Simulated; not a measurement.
Values are calculated unless marked as measured or tabulated.
Valence configurations of Cf+ (all share [Rn]). Level of theory: Dirac Kohn-Sham, PBE, spin-unpolarised, spherical densities, point nucleus; open shells fill j = l - 1/2 first (a radial shooting solver on a logarithmic mesh with Libxc functionals). Order these by energy: 5f11; 5f9 7s2; 5f9 6d1 7s1; 5f10 7p1; 5f9 7s1 7p1; 5f9.5 7s1 7p0.5; 5f10 7s1; 5f10 6d0.5 7p0.5; 5f10 7s0.5 7p0.5; 5f10 6d1.

Answer. From the lowest, in eV above it: 5f10 7s1 0.000; 5f11 1.359; 5f10 7s0.5 7p0.5 1.723; 5f9 7s2 2.206; 5f9.5 7s1 7p0.5 2.446; 5f10 6d1 2.635; 5f10 6d0.5 7p0.5 2.979; 5f10 7p1 3.466; 5f9 6d1 7s1 4.115; 5f9 7s1 7p1 6.130. NIST lists [Rn] 5f10 7s1 as the ground configuration; this level of theory agrees among the configurations tried. The energies are those of spherical spin-averaged densities, not of single terms.

Run times: 10 timed runs behind this needed 0.22 to 0.33 s of wall time each (median 0.25 s), on one thread (processor not recorded).
